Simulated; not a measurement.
A set of 12 reactions (ligand exchange), with CCSD(T)/CBS values in kJ/mol:

| reaction | ΔE |
| --- | --- |
| `BNC=C=C` + `COC(O)S` → `BSC(O)OC` + `C=C=CN` | 44.3 |
| `Cl[SiH](Cl)Cl` + `C=C[SiH2]N` → `C=C[SiH2]N[SiH](Cl)Cl` + HCl | 13.0 |
| `CB(N)[SiH2][SiH3]` + `N=C(O)CO` → `OC/C(O)=N\[SiH3]` + `CB(N)[SiH3]` | -39.6 |
| `COB(F)S` + HCl → `FB(S)Cl` + CH₃OH | 51.9 |
| `[AlH2][NH][AlH2]` + `CC(N)=S` → `CC(=S)[NH][AlH2]` + `[NH2][AlH2]` | 5.5 |
| `[SiH3]O[Si]1(Cl)CO1` + `[OH][GeH2][F]` → `[F][GeH2][O][SiH3]` + `O[Si]1(Cl)CO1` | 3.6 |
| `[GeH3][SeH]` + `CC=N` → `C/C=[N]\[GeH3]` + H₂Se | 63.8 |
| `[CH3][SnH]([F])[SiH2]F` + `C#CO` → `C#CO[SiH2]F` + `[CH3][SnH2][F]` | -92.4 |
| `C/C=C(\F)[SeH]` + PH₃ → `P[SeH]` + `C/C=C\F` | -59.6 |
| `[AlH2][NH][AlH2]` + HCl → `[AlH2][Cl]` + `[NH2][AlH2]` | -69.4 |
| `FCO[SiH2]F` + `C=C[SiH2]O` → `C=C[SiH2]O[SiH2]F` + `OCF` | -29.1 |
| `OC(F)[SiH](F)F` + `C=N` → `C=N[SiH](F)F` + `OCF` | -84.5 |

Gas-phase electronic energies from the program, PBE0-D4/def2-TZVP geometries. CBS: MP2 limit from def2 TZ/QZ plus the TZ coupled-cluster correction, frozen cores. This one scheme is used for every species. Double bonds are as drawn, so ΔE can hold a change between cis and trans. DFT in def2-TZVPP. B3LYP here is the variant with VWN-RPA as its local correlation; programs differ in this. def2 core potentials past Kr. For Ge, Se, Sn outer-core shells are correlated without core-valence functions, which leaves a few kJ/mol of doubt a bond. Scalar relativity is left out up to krypton. Each species was taken in one conformer, which may not be the lowest.

(1) Give the mean, mean absolute and largest difference (level minus CCSD(T)/CBS, kJ/mol) for: r2SCAN-D4, PBE0-D4, ωB97X-V, B2PLYP, r2SCAN, B3LYP, HF/def2-TZVPP, MP2/def2-TZVPP, SCS-MP2/def2-TZVPP, CCSD/def2-TZVPP, CCSD(T)/def2-TZVPP, HF/def2-QZVPP, MP2/def2-QZVPP, HF/CBS(def2). (Estimate.)

The largest T1 diagnostic in the set is 0.017, for `CC(=S)[NH][AlH2]` (customary mark 0.02).

CCSD(T)/CBS is a level of theory with its own doubt, and the functionals carry their triple-zeta basis error, so these figures describe this set and don't rank the functionals.

## Answers

(1) The program gave:
```tsv
level	mean	mean absolute	largest
r2SCAN-D4	0.5	2.8	-8.0
PBE0-D4	2.1	4.7	14.5
ωB97X-V	1.0	1.6	3.7
B2PLYP	0.3	2.5	8.2
r2SCAN	0.8	3.4	9.2
B3LYP	1.8	3.3	14.9
HF/def2-TZVPP	-2.7	10.5	-22.2
MP2/def2-TZVPP	-1.5	3.5	-9.0
SCS-MP2/def2-TZVPP	-1.3	3.7	-12.0
CCSD/def2-TZVPP	0.4	2.5	-7.3
CCSD(T)/def2-TZVPP	0.4	2.4	6.9
HF/def2-QZVPP	-3.1	11.0	-24.2
MP2/def2-QZVPP	-1.8	2.6	-8.9
HF/CBS(def2)	-3.1	11.0	-24.5
```

Wall times of runs on species here (2 to 15 atoms): PBE0-D4/def2-TZVPP single point (43 runs), 0.2 to 11 s each on 2 to 4 threads, plus one NVIDIA H100 GPU for 4 of the runs; wB97X-V/def2-TZVPP single point (43 runs), 0.6 to 36 s each on 2 to 4 threads, plus one NVIDIA H100 GPU for 4 of the runs; PBE0-D4/def2-TZVP relaxation (43 runs), 0.65 s to 2.6 min each on 2 to 4 threads, plus one NVIDIA H100 GPU for 6 of the runs; PBE0-D4/def2-TZVP vibrational analysis (29 runs), 1.5 s to 5.3 min each on 2 to 4 threads, plus one NVIDIA H100 GPU for one of the runs. They ran on various AMD EPYC, Arm Neoverse and Intel Xeon processors (where recorded). Some hosts and some GPUs were shared, so the times are rough. The program was a development build.
